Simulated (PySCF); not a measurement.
H4Cl2Ga2, singlet, at a GFN2-xTB geometry (such geometries of metal compounds can be far from the true shape), with bond 4-1 at 1.6 times its length. Base run: DF-M062X/6-31G** (PySCF).

The PySCF input:
```python
from pyscf import gto, scf, dft

mol = gto.Mole()
mol.atom = '''
    Ga    1.62823657   -0.00036329   -0.00619101
    Ga   -1.62823657    0.00036329    0.00619101
    Cl    0.00032830    1.60113949   -0.00761274
    H     2.80854916    0.00975538    2.17290560
    H     2.35555095   -0.00701433   -1.37369677
    Cl   -0.00032830   -1.60113949    0.00761274
    H    -2.35555095    0.00701433    1.37369677
    H    -2.36593194   -0.00596088   -1.35574437
'''
mol.basis = '6-31g**'
mol.verbose = 4
mol.build()

mf = dft.RKS(mol)
mf.xc = 'm062x'
mf = mf.density_fit(auxbasis='def2-universal-jkfit')
mf.kernel()
```

Each row names what was changed in the base input (with any setting that the change needs).

```tsv
change	ΔE vs base (mEh)	SCF cycles
base	0.000	10
init_guess = sap	0.000	10
conv_tol = 1e-6	0.000	7
level_shift = 0.5 (with mf.max_cycle = 100)	0.000	18
conv_tol = 1e-7	0.000	8
conv_tol = 1e-11	0.000	11
diis_space = 4	0.000	10
conv_tol = 1e-12	0.000	23
conv_tol = 1e-4	0.001	5
solver = newton	0.000	-
damp = 0.5; diis_start_cycle = 5	0.000	10
DIIS = ADIIS	0.000	11
diis = off; damp = 0.6 (with mf.diis_start_cycle = 200; with mf.max_cycle = 150)	0.000	23
```
